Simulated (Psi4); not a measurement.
H2Be (SMILES [BeH2]), singlet, geometry from GFN2-xTB (such geometries of metal compounds can be far from the true shape). Base run: HF/def2-SVP (Psi4 1.11).

Geometry (Å):
```xyz
3

Be     0.0000     0.0000     0.0000
H      0.0000     0.0000     1.2794
H      0.0000     0.0000    -1.2794
```
Charge 0, spin multiplicity 1.
All else is at Psi4's defaults (density fitting).
Base energy -15.75158 Eh.

Variants of this job, named by their change:

```csv
change,ΔE vs base (kcal/mol),<S^2>,SCF cycles
base,0.000,0.000,5
charge = 0; multiplicity = 5,239.6,6.000,7
charge = 1; multiplicity = 4,377.7,3.750,7
reference = unrestricted,0.000,0.000,5
charge = 1; multiplicity = 2,266.5,0.813,7
charge = -1; multiplicity = 2; reference = restricted open-shell,39.53,-,7
charge = -1; multiplicity = 2,38.49,0.762,8
charge = 1; multiplicity = 4; reference = restricted open-shell,377.7,-,7
charge = 2; multiplicity = 1,821.1,0.000,6
charge = 0; multiplicity = 3,144.5,2.031,8
```

Open shells are given as the SCF converged; they aren't shown to be the lowest states, and a large step between rows can be another state.

All states are at the same geometry, so the differences are vertical. Another spin state of an ion may lie lower. Anions depend strongly on diffuse functions, and one that lies above the neutral species isn't bound at this level. A row whose <S^2> is well above S(S+1) is a mixture of spin states.
